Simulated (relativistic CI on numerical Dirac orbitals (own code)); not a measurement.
Level scheme of Ds33+

Method of calculation: Dirac-Coulomb-Breit CI, orbitals from a KLI potential per configuration, a model potential for QED, unscaled Slater integrals (own radial code, finite nucleus).

Configuration list (outside the closed core [Kr] 4d10): 4f¹⁴5s²5p⁶5d⁹, 4f¹⁴5s²5p⁶5d⁸5f, 4f¹⁴5s²5p⁵5d¹⁰, 4f¹⁴5s²5p⁶5d⁸6s, 4f¹⁴5s²5p⁶5d⁸5g, 4f¹⁴5s²5p⁵5d⁹5f, 4f¹⁴5s5p⁶5d¹⁰, 4f¹⁴5s²5p⁶5d⁷5f6s, 4f¹⁴5s²5p⁶5d⁸6p, 4f¹⁴5s²5p⁵5d⁹5g, 4f¹⁴5s5p⁶5d⁹5f, 4f¹⁴5s²5p⁶5d⁷6s6p, 4f¹⁴5s²5p⁶5d⁸6d, 4f¹⁴5s²5p⁶5d⁷5f5g, 4f¹⁴5s²5p⁵5d⁹6s, 4f¹⁴5s5p⁶5d⁹5g, 4f¹⁴5s²5p⁶5d⁸6f, 4f¹⁴5s²5p⁶5d⁸7s, 4f¹⁴5s²5p⁵5d⁹6p, 4f¹⁴5s²5p⁶5d⁸7p, 4f¹³5s²5p⁶5d¹⁰, 4f¹⁴5p⁶5d¹⁰5f, 4f¹⁴5p⁶5d¹⁰6p, 4f¹⁴5s²5p⁶5d⁷6s², 4f¹⁴5s²5p⁶5d⁶5f6s², 4f¹⁴5s²5p⁶5d⁶5g6s², 4f¹⁴5s²5p⁵5d⁷5f6s², 4f¹⁴5p⁶5d¹⁰6s, 4f¹⁴5p⁵5d¹⁰5f6s, 4f¹⁴5p⁶5d¹⁰5g, 4f¹⁴5p⁵5d¹⁰5f5g, 4f¹⁴5p⁶5d⁹6s², 4f¹⁴5p⁶5d⁸5f6s², 4f¹⁴5p⁵5d¹⁰6s², 4f¹⁴5p⁶5d⁸5g6s², 4f¹⁴5p⁵5d⁹5f6s². Double excitations out of closed p, d and f shells are left out; levels of such configurations are missing from the list, as are those of other unlisted configurations, and high levels can miss mixing partners.

The lowest level is 4f¹⁴5s²5p⁶5d⁹ ²D5/2, with 100 % of that term; Hund's rules for 4f¹⁴5s²5p⁶5d⁹ give ²D with J = 5/2, in agreement.

```
No.   Configuration  Term     J  E (cm⁻¹)    %  Landé g        jj configuration (%)
  1   4f¹⁴5s²5p⁶5d⁹    ²D   5/2         0  100    1.197               5d5/2^5 (100)
  2   4f¹⁴5s²5p⁶5d⁹    ²D   3/2    269080  100    0.795       5d3/2^3 5d5/2^6 (100)
  3       5d⁸(3F)5f   ⁴P°   3/2   1520868   26    1.460          5d5/2^4 5f5/2 (73)
  4       5d⁸(3F)5f   ⁴D°   5/2   1524000   27    1.150          5d5/2^4 5f5/2 (99)
  5       5d⁸(3F)5f   ⁴F°   7/2   1535681   43    1.173          5d5/2^4 5f5/2 (92)
  6       5d⁸(3F)5f   ²I°  13/2   1552996   43    1.072          5d5/2^4 5f5/2 (99)
  7       5d⁸(3F)5f   ⁴G°   9/2   1556163   35    1.125          5d5/2^4 5f5/2 (94)
  8       5d⁸(1D)5f   ²F°   5/2   1556780   38    1.105          5d5/2^4 5f5/2 (92)
  9  4f¹⁴5s²5p⁵5d¹⁰   ²P°   3/2   1563968   45    1.268                5p3/2^3 (45)
 10       5d⁸(3F)5f   ⁴H°  11/2   1565063   39    1.107          5d5/2^4 5f5/2 (95)
 11       5d⁸(1D)5f   ²G°   7/2   1577278   33    1.088          5d5/2^4 5f5/2 (92)
 12       5d⁸(1D)5f   ²D°   3/2   1579407   50    0.909          5d5/2^4 5f5/2 (93)
 13       5d⁸(1D)5f   ²H°   9/2   1592303   37    1.031          5d5/2^4 5f5/2 (96)
 14       5d⁸(3P)5f   ⁴D°   1/2   1595808   47    0.436          5d5/2^4 5f5/2 (96)
 15       5d⁸(3F)5f   ⁴I°  15/2   1604205   83    1.175          5d5/2^4 5f7/2 (99)
 16       5d⁸(3F)5f   ²P°   1/2   1606453   49    1.273          5d5/2^4 5f7/2 (96)
 17       5d⁸(3F)5f   ²G°   9/2   1609676   53    1.148          5d5/2^4 5f7/2 (93)
 18       5d⁸(3F)5f   ⁴H°  13/2   1616631   68    1.177          5d5/2^4 5f7/2 (99)
 19       5d⁸(3F)5f   ²F°   7/2   1628997   48    1.128          5d5/2^4 5f7/2 (93)
 20       5d⁸(1D)5f   ²H°  11/2   1633759   47    1.155          5d5/2^4 5f7/2 (96)
 21       5d⁸(1S)5f   ²F°   5/2   1635300   46    0.953          5d5/2^4 5f5/2 (80)
 22       5d⁸(1D)5f   ²G°   9/2   1655616   45    1.152          5d5/2^4 5f7/2 (97)
 23       5d⁸(3F)5f   ⁴G°  11/2   1669009   50    1.163          5d5/2^4 5f7/2 (98)
 24       5d⁸(1D)5f   ²D°   5/2   1672864   42    1.065          5d5/2^4 5f7/2 (79)
 25       5d⁸(1D)5f   ²P°   3/2   1679866   40    1.174          5d5/2^4 5f7/2 (91)
 26       5d⁸(1G)5f   ²D°   3/2   1692082   26    1.336          5d5/2^4 5f7/2 (55)
 27       5d⁸(3F)5f   ⁴G°   7/2   1710254   29    1.079          5d5/2^4 5f7/2 (62)
 28       5d⁸(1G)5f   ²F°   5/2   1711810   25    1.124          5d5/2^4 5f7/2 (64)
 29       5d⁸(1S)5f   ²F°   7/2   1713047   44    1.150          5d5/2^4 5f7/2 (95)
 30       5d⁸(3P)5f   ⁴F°   3/2   1779683   77    0.536  5d3/2^3 5d5/2^5 5f5/2 (97)
```

Energies count from the lowest computed level; ° marks odd parity. Percentages are summed over parent terms; the parents shown are those of the largest component, closed shells are left out there. Filled j subshells are mostly left out of the jj labels.

The mean weight of the leading LS term, summed over parents, in these 30 levels is 48 %, and that of the leading jj configuration (from the same eigenvectors) 89 %, so jj coupling describes them better and the LS labels are nominal.

At this charge energies of transitions that change n are usually good to better than 1 %, and those within a shell (Δn = 0) to a few per cent.

LS names give the leading component of a level, which can be under half, so a name can repeat, a term be missing and a line seem to break the LS rules.

Run time: the calculation behind this needed 11 s (wall time) on one thread of Arm Neoverse V2. The host was shared, so the time is rough.
